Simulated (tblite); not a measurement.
Level: GFN2-xTB in tblite, geometry and Hessian alike; calculated harmonic values, unscaled, isolated species. This tight-binding method is rough: wavenumbers can miss measured ones by several per cent, in bad cases by 10 to 20. Modes of hydrogen on silicon can be 10 to 20 % off. One conformer each. Thermal functions are those of the rigid rotor and harmonic oscillator, without mixing of conformers.

Question: Order these by their heat capacity Cp at 298.15 K, highest first (cal/(mol K)).
A. `O=[P@]1(C(=CC=C1)C)CC`
B. `O=COCCC(=O)O`
C. `O=C(C)N[SiH]1C[SiH2]C1`
D. `C1[C@@H](C#CC=C)[C@H]1C([O-])=C`
E. `C#C[C@@](C)(C[SiH2]C)N=C`
F. `[H]/N=C/[C@@H]1[C@@H](F)C12CC2`
G. `Fc1csc(c1NC)C`

Answer: E (48.0), C (43.5), D (41.0), A (40.5), G (37.3), F (30.8), B (30.3).

| SMILES | atoms | mass (u) | symmetry number | modes under 300 cm⁻¹ | ZPE (kcal/mol) | S translation (cal/(mol K)) | S rotation | S vibration | S | Cp |
| --- | --- | --- | --- | --- | --- | --- | --- | --- | --- | --- |
| C#C[C@@](C)(C[SiH2]C)N=C | 22 | 139.08 | 1 | 9 | 109.3 | 40.7 | 29.8 | 38.9 | 109.4 | 48.0 |
| CC(=O)N[SiH]1C[SiH2]C1 | 19 | 145.04 | 1 | 7 | 88.1 | 40.9 | 29.5 | 34.8 | 105.2 | 43.5 |
| C=CC#C[C@@H]1C[C@@H]1C(=C)[O-] | 19 | 133.07 | 1 | 8 | 90.3 | 40.6 | 30.2 | 33.1 | 103.9 | 41.0 |
| CC[P@@]1(=O)C=CC=C1C | 20 | 142.05 | 1 | 9 | 100.9 | 40.8 | 29.2 | 30.7 | 100.8 | 40.5 |
| CNc1c(F)csc1C | 17 | 145.04 | 1 | 8 | 80.4 | 40.9 | 29.4 | 26.9 | 97.2 | 37.3 |
| [H]/N=C/[C@@H]1[C@@H](F)C12CC2 | 16 | 113.06 | 1 | 5 | 79.2 | 40.1 | 28.5 | 18.5 | 87.1 | 30.8 |
| O=COCCC(=O)O | 14 | 118.03 | 1 | 5 | 63.6 | 40.2 | 28.7 | 24.8 | 93.8 | 30.3 |

Entropies and Cp are for 298.15 K and 1 bar.

Cost: 4 of the runs behind this (GFN2-xTB harmonic vibrations; inputs of 16 to 22 atoms) took 0.66 to 1.9 s of wall time each, on one thread of various AMD EPYC, Arm Neoverse and Intel Xeon processors. The hosts were shared with other jobs, which can slow a run.
